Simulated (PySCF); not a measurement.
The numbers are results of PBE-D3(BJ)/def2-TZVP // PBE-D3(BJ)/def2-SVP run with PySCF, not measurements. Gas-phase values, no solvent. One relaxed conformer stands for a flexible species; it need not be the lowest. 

Reference species: [Au(H2O)(CN)] (neutral, multiplicity 1).

The mean distance from the central atom to its bonded neighbours comes out as 2.055 Å and the LUMO is -2.60 eV.

Changed species: [Au(CO)(OH)] (L = CO, X = OH; the reference has L = H2O, X = CN).

What does the change do to the mean distance from the central atom to its bonded neighbours and LUMO?

the mean distance from the central atom to its bonded neighbours falls by 0.144 Å, to 1.911 Å; the LUMO drops by 0.42 eV, to -3.02 eV.
